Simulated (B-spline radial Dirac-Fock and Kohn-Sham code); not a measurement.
## How the binding energies of Ca²⁺ add up

System: Ca²⁺, [Ne] 3s2 3p6, inside a Watson sphere of charge -2 and radius 1.6 Å (a model of the Madelung potential; inside it an electron's potential energy is raised by 18.0 eV); nuclear rms radius 3.4776 fm (A = 40).

The run's input, task.json:

```json
{"items": [{
  "Z": 20,
  "q": 2,
  "cfg": [[1, 0, 2], [2, 0, 2], [2, 1, 6], [3, 0, 2], [3, 1, 6]],
  "A": 40,
  "rrms": 3.4776,
  "watson": [-2, 1.6],
  "do": ["binding"]
}]}
```

Run with: `python xray_run.py task.json out`

Method: multi-electron Dirac-Fock with separately optimised hole states, Breit and Lamb-shift corrections added in first order. Computed with a radial B-spline solver. Electron correlation is not included. Energies are counted from the vacuum level.

All terms are in eV, carry their sign (relaxation lowers the binding energy) and add up to the binding energy; ⟨r⟩ is the mean radius of the orbital in the initial state.

```tsv
subshell	−ε (Koopmans)	relaxation	Gaunt	retardation	self-energy	vacuum polarisation	binding energy	⟨r⟩ (bohr)
1s	4083.3	-31.66	-3.49	0.18	-1.57	0.12	4046.9	0.077
2s	458.7	-9.56	-0.17	0.00	-0.14	0.01	448.8	0.361
2p1/2	370.7	-10.80	-0.33	0.03	0.02	0.00	359.7	0.324
2p3/2	366.9	-10.69	-0.21	0.03	0.02	0.00	356.1	0.327
3s	58.15	-1.27	-0.01	0.00	-0.02	0.00	56.85	1.154
3p1/2	33.40	-1.19	-0.02	0.00	0.00	0.00	32.20	1.260
3p3/2	32.98	-1.17	-0.01	0.00	0.00	0.00	31.81	1.267
```

For the deepest level, K (1s), the Breit terms make up -0.082 % of the binding energy, QED -0.036 % and orbital relaxation -0.782 %.

Spin-orbit splittings: 2p 3.56 eV, 3p 0.39 eV.
